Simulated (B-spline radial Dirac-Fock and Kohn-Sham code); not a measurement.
# Magnetic form factor of the 4f shell of Po²⁷⁺

System: Po²⁷⁺, configuration [Kr] 4d10 4f11.

Calculated with a radial B-spline solver, using Dirac-Fock densities. ⟨j_K⟩ is the integral of the 4f radial density with the spherical Bessel function j_K(4πsr), s = sin θ/λ.

Hund's rules give S = 3/2, L = 6, J = 15/2 for 4f11, so g = 1.200, and the dipole approximation is F = ⟨j0⟩ + C₂⟨j2⟩ with C₂ = (2 − g)/g = 0.667.

```csv
s (Å⁻¹),⟨j0⟩,⟨j2⟩,⟨j4⟩,⟨j6⟩,F (dipole)
0,1.0000,0.0000,0.0000,0.0000,1.0000
0.05,0.9968,0.0013,0.0000,0.0000,0.9976
0.1,0.9871,0.0051,0.0000,0.0000,0.9905
0.15,0.9712,0.0114,0.0001,0.0000,0.9789
0.2,0.9494,0.0200,0.0002,0.0000,0.9628
0.25,0.9221,0.0306,0.0004,0.0000,0.9425
0.3,0.8898,0.0430,0.0008,0.0000,0.9185
0.35,0.8531,0.0568,0.0015,0.0000,0.8909
0.4,0.8126,0.0716,0.0024,0.0001,0.8604
0.45,0.7690,0.0872,0.0037,0.0001,0.8272
0.5,0.7231,0.1032,0.0054,0.0002,0.7918
0.6,0.6267,0.1347,0.0102,0.0005,0.7165
0.7,0.5288,0.1636,0.0169,0.0011,0.6379
0.8,0.4339,0.1880,0.0255,0.0022,0.5592
0.9,0.3456,0.2065,0.0357,0.0039,0.4832
1,0.2662,0.2186,0.0469,0.0063,0.4119
1.1,0.1972,0.2241,0.0585,0.0095,0.3466
1.2,0.1390,0.2238,0.0700,0.0134,0.2882
1.4,0.0534,0.2087,0.0903,0.0232,0.1925
1.6,0.0023,0.1813,0.1047,0.0344,0.1231
```

Radial moments of the shell: ⟨r²⟩ = 0.1761, ⟨r⁴⟩ = 0.05233, ⟨r⁶⟩ = 0.02373 in powers of bohr.
